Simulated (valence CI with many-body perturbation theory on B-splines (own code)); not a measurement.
**Bk⁵⁸⁺: one-electron terms**

Level of theory: valence CI with perturbative core correlation (CI+MBPT): three valence electrons over a frozen Dirac-Fock core [Kr], a basis of 9 s, 9 p, 10 d, 8 f, 5 g, 3 h, 1 i functions for each j, with the one-electron correlation potential Σ1 (screened to all orders), the two-electron term Σ2, the three-electron term Σ3, Breit, model QED; selected single and double excitations, second order for the rest (own B-spline code, finite nucleus).

The last digits are not significant, and no measured levels were compared; by estimate large intervals hold to a few tenths of a per cent, small ones and those within an open d or f shell to about a per cent. The list stops below the first excitations out of the core. Only levels of the ground parity were solved; by the run's estimate the other parity begins above the list, which can be wrong where configurations are misplaced.

These are the spectroscopic orbitals of the CI (the correlating ones are not listed), shaped by the core and the other valence electrons. h is the expectation value of the core's Dirac-Fock operator, without the valence repulsion; Σ1 is computed up to l = 3 at one energy for each symmetry, that of its lowest orbital but kept below the first core excitation, so for empty shells it is not the orbital's own correlation shift; Breit and QED include the response of the core.

```csv
Orbital,h (hartree),Σ1 (cm⁻¹),Breit (cm⁻¹),QED (cm⁻¹),⟨r⟩ (bohr)
5s1/2,-100.58,-13441,18733,13999,0.4652
6s1/2,-66.051,-5434,9845,7522,0.7068
7s1/2,-46.731,-2862,5722,4480,0.9999
5p1/2,-97.498,-14052,28720,1904,0.4648
6p1/2,-64.365,-5834,15435,1046,0.7101
7p1/2,-45.711,-3113,8989,631,1.007
5p3/2,-90.849,-11151,14409,2530,0.5010
6p3/2,-60.777,-4887,7948,1411,0.7534
7p3/2,-43.551,-2674,5473,860,1.058
4d3/2,-142.55,-26056,28453,-1936,0.2804
5d3/2,-86.24,-13149,12885,-702,0.4929
6d3/2,-58.254,-6084,7068,-365,0.7540
4d5/2,-139.58,-24436,17989,-457,0.2878
5d5/2,-84.877,-12735,8264,-55.4,0.5017
6d5/2,-57.502,-5841,4573,-12.7,0.7646
4f5/2,-128.76,-50466,10672,-2050,0.2585
5f5/2,-80.149,-12984,4835,-799,0.4809
4f7/2,-127.84,-41799,4060,-1388,0.2617
5f7/2,-79.712,-12145,1934,-497,0.4844
5g7/2,-76.169,,150,-415,0.4420
5g9/2,-75.998,,-686,-278,0.4439
```

Among the shells of the start configuration 4d3, Σ1 is largest in size for 4d3/2, where it is 0.083 % of h.

Lowest root of each symmetry, sizes in configuration state functions:

```tsv
J	Parity	Roots	Reference	Variational	Second order	Change by selected CI (cm⁻¹)	Change by second order (cm⁻¹)
1/2	even	2	37	3397	5074	-3129	-2
3/2	even	5	66	6485	8920	-3375	-1
5/2	even	5	80	7830	11823	-2358	-1
7/2	even	3	77	7474	13268	-2988	-3
9/2	even	3	66	6783	12382	-2964	-2
11/2	even	1	44	4727	11075	-2986	-3
```

Time and hardware: the run behind this took 63 s on one thread of Arm Neoverse V1. The host was shared, so the time is rough.
